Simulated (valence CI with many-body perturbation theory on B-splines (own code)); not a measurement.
## Mt XXXIX: one-electron terms

Calculated by relativistic CI+MBPT: three valence electrons over a frozen Dirac-Fock core [Xe] 4f14, a basis of 7 s, 7 p, 8 d, 6 f, 4 g, 1 h functions for each j, with the one-electron correlation potential Σ1 (screened to all orders), the two-electron term Σ2, the three-electron term Σ3, Breit, model QED; selected single and double excitations, second order for the rest, scaled by the run's own slope (own B-spline code, finite nucleus).

No measured spectrum was set against this ion. As an estimate, large intervals hold to a few tenths of a per cent, small ones and those within an open d or f shell to about a per cent. The list stops below the first excitations out of the core.

These are the spectroscopic orbitals of the CI (the correlating ones are not listed), shaped by the core and the other valence electrons. h is the expectation value of the core's Dirac-Fock operator, without the valence repulsion; Σ1 is computed up to l = 3 at one energy for each symmetry, that of its lowest orbital but kept below the first core excitation, so for empty shells it is not the orbital's own correlation shift; Breit and QED include the response of the core.

```tsv
Orbital	h (hartree)	Σ1 (cm⁻¹)	Breit (cm⁻¹)	QED (cm⁻¹)	⟨r⟩ (bohr)
6s1/2	-41.456	-16707	8325	6229	0.7680
7s1/2	-27.563	-6758	4449	3356	1.151
8s1/2	-19.704	-3597	2622	2019	1.611
6p1/2	-39.511	-16764	12537	1131	0.7854
7p1/2	-26.486	-7080	6866	629	1.177
8p1/2	-19.041	-3821	4028	384	1.646
6p3/2	-35.99	-11290	5153	1234	0.8668
7p3/2	-24.548	-5269	2940	710	1.272
8p3/2	-17.854	-2980	2170	442	1.757
5d3/2	-52.884	-21862	9719	-991	0.5364
6d3/2	-32.983	-10933	4548	-344	0.8961
7d3/2	-22.829	-5543	2591	-187	1.323
5d5/2	-51.569	-19806	5898	-383	0.5523
6d5/2	-32.348	-10822	2894	-82.8	0.9151
7d5/2	-22.468	-5521	1716	-40.3	1.346
5f5/2	-44.084	-38880	2478	-998	0.5708
6f5/2	-28.764	-11753	1396	-419	0.9592
5f7/2	-43.734	-33108	648	-730	0.5773
6f7/2	-28.581	-11199	486	-295	0.9664
5g7/2	-36.608		-411	-549	0.5850
5g9/2	-36.554		-1231	-476	0.5872
```

Among the shells of the start configuration 5d3, Σ1 is largest in size for 5d3/2, where it is 0.19 % of h.

Lowest root of each symmetry, sizes in configuration state functions:

| J | Parity | Roots | Reference | Variational | Second order | Change by selected CI (cm⁻¹) | Change by second order (cm⁻¹) |
| --- | --- | --- | --- | --- | --- | --- | --- |
| 1/2 | even | 3 | 57 | 2697 | 7233 | -1830 | -1 |
| 3/2 | even | 6 | 101 | 4714 | 10087 | -2082 | -1 |
| 5/2 | even | 6 | 120 | 5630 | 12949 | -1376 | -1 |
| 7/2 | even | 4 | 110 | 5310 | 13892 | -1750 | -1 |
| 9/2 | even | 4 | 91 | 4915 | 15373 | -1737 | -1 |
| 11/2 | even | 1 | 59 | 2479 | 9473 | -1735 | -2 |
| 1/2 | odd | 2 | 73 | 3265 | 2534 | -1440 | -1 |
| 3/2 | odd | 3 | 134 | 5452 | 7012 | -2040 | -2 |
| 5/2 | odd | 4 | 164 | 6231 | 11811 | -2685 | -1 |
| 7/2 | odd | 4 | 165 | 6288 | 12588 | -1098 | -1 |
| 9/2 | odd | 4 | 141 | 6100 | 11078 | -1244 | -1 |
| 11/2 | odd | 2 | 105 | 4632 | 8776 | -1403 | -2 |
| 13/2 | odd | 1 | 66 | 3213 | 5541 | -1767 | -2 |

The calculation behind this took 56 s on one thread of Intel Xeon at 2.3 GHz. The host was shared, so the time is rough.
